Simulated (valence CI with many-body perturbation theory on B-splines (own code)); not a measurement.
## Energy levels of Mt⁷⁷⁺

Level of theory: configuration interaction combined with many-body perturbation theory (CI+MBPT): four valence electrons over a frozen Dirac-Fock core [Ar] 3d10, a basis of 11 s, 11 p, 9 d, 7 f, 5 g, 2 h, 1 i functions for each j, with the one-electron correlation potential Σ1 (screened to all orders), the two-electron term Σ2, the three-electron term Σ3, Breit, model QED; selected single and double excitations, second order for the rest (own B-spline code, finite nucleus).

The last digits are not significant, and no measured levels were compared; by estimate large intervals hold to a few tenths of a per cent, small ones and those within an open d or f shell to about a per cent.

Levels 46 to 75 of 75, with energies above the lowest level, (4s^2 4p1/2^2) J=0. "Leading %" is the weight of the configuration and term that name the level; weights of strongly mixed levels are sums over their largest components and can fall short. In the jj column 3d3/2^4 stands for four electrons in 3d with j = 3/2. Lifetimes count E1, E2, E3, M1 and M2 decay at the calculated energies, and are blank where another channel may lead or the interval is too uncertain; long ones can be off by a factor of two.

| No. | Configuration | Term | J | E (eV) | Leading % | Lifetime | Leading jj |
| --- | --- | --- | --- | --- | --- | --- | --- |
| 46 | 4s4p²4d | ¹F | 3 | 2118.2 | 26 | 37.2 fs | 4s 4p1/2 4p3/2 4d3/2 (99 %) |
| 47 | 4s4p²4d | ³D | 1 | 2119.9 | 24 | 35.6 fs | 4s 4p1/2 4p3/2 4d3/2 (99 %) |
| 48 | 4s4p²4d | ³D | 2 | 2122.7 | 31 | 28.1 fs | 4s 4p1/2 4p3/2 4d3/2 (95 %) |
| 49 | 4s4p²4d | ³D | 1 | 2123.8 | 36 | 35.6 fs | 4s 4p1/2 4p3/2 4d3/2 (99 %) |
| 50 | 4s4p²4d | ³F | 3 | 2124.0 | 25 | 35.7 fs | 4s 4p1/2 4p3/2 4d3/2 (99 %) |
| 51 | 4s4p²4d | ³D | 1 | 2146.5 | 36 | 18.1 fs | 4s 4p1/2 4p3/2 4d3/2 (99 %) |
| 52 | 4s4p²4d | ³F | 2 | 2148.6 | 30 | 18.5 fs | 4s 4p1/2 4p3/2 4d3/2 (91 %) |
| 53 | 4s4p²4d | ³P | 0 | 2151.0 | 68 | 20.3 fs | 4s 4p1/2 4p3/2 4d3/2 (84 %) |
| 54 | 4s²4d² | ³F | 2 | 2220.9 | 62 | 15.4 fs | 4s^2 4d3/2^2 (90 %) |
| 55 | 4s4p²4d | ⁵D | 4 | 2226.6 | 46 | 6.86 ps | 4s 4p1/2 4p3/2 4d5/2 (100 %) |
| 56 | 4s²4d² | ³P | 0 | 2237.3 | 57 | 15.1 fs | 4s^2 4d3/2^2 (90 %) |
| 57 | 4s4p²4d | ³G | 5 | 2244.6 | 64 | 20.4 ps | 4s 4p1/2 4p3/2 4d5/2 (99 %) |
| 58 | 4s4p²4d | ³P | 2 | 2245.4 | 35 | 217 fs | 4s 4p1/2 4p3/2 4d5/2 (98 %) |
| 59 | 4s4p²4d | ³F | 3 | 2254.7 | 40 | 341 fs | 4s 4p1/2 4p3/2 4d5/2 (98 %) |
| 60 | 4s4p²4d | ³D | 3 | 2262.0 | 62 | 185 fs | 4s 4p1/2 4p3/2 4d5/2 (98 %) |
| 61 | 4s4p²4d | ³P | 1 | 2264.1 | 33 | 397 fs | 4s 4p1/2 4p3/2 4d5/2 (98 %) |
| 62 | 4s4p²4d | ³F | 4 | 2266.4 | 39 | 229 fs | 4s 4p1/2 4p3/2 4d5/2 (96 %) |
| 63 | 4s4p²4d | ¹D | 2 | 2268.4 | 34 | 160 fs | 4s 4p1/2 4p3/2 4d5/2 (97 %) |
| 64 | 4s4p²4d | ³D | 3 | 2273.5 | 42 | 44.9 fs | 4s 4p1/2 4p3/2 4d5/2 (98 %) |
| 65 | 4s4p²4d | ³F | 4 | 2276.8 | 59 | 73.4 fs | 4s 4p1/2 4p3/2 4d5/2 (95 %) |
| 66 | 4s4p²4d | ³D | 1 | 2278.7 | 37 | 98.1 fs | 4s 4p1/2 4p3/2 4d5/2 (97 %) |
| 67 | 4s4p²4d | ³S | 1 | 2289.3 | 29 | 104 fs | 4s 4p1/2 4p3/2 4d5/2 (97 %) |
| 68 | 4s4p²4d | ³P | 0 | 2289.8 | 52 | 222 fs | 4s 4p1/2 4p3/2 4d5/2 (96 %) |
| 69 | 4s4p²4d | ³D | 2 | 2291.6 | 39 | 57.1 fs | 4s 4p1/2 4p3/2 4d5/2 (95 %) |
| 70 | 4s4p²4d | ¹F | 3 | 2293.3 | 45 | 55.2 fs | 4s 4p1/2 4p3/2 4d5/2 (95 %) |
| 71 | 4s4p²4d | ³P | 2 | 2296.2 | 43 | 44.5 fs | 4s 4p1/2 4p3/2 4d5/2 (96 %) |
| 72 | 4p³4d | ³D° | 2 | 2317.0 | 29 | 121 fs | 4p1/2^2 4p3/2 4d3/2 (92 %) |
| 73 | 4p³4d | ³P° | 0 | 2323.3 | 61 | 99.2 fs | 4p1/2^2 4p3/2 4d3/2 (93 %) |
| 74 | 4p³4d | ³D° | 1 | 2328.0 | 35 | 81.1 fs | 4p1/2^2 4p3/2 4d3/2 (96 %) |
| 75 | 4p³4d | ³F° | 3 | 2329.3 | 27 | 62.3 fs | 4p1/2^2 4p3/2 4d3/2 (97 %) |

Time and hardware: the calculation behind this needed 3.5 min of wall time on one thread of Arm Neoverse V1. The host was shared, so the time is rough.
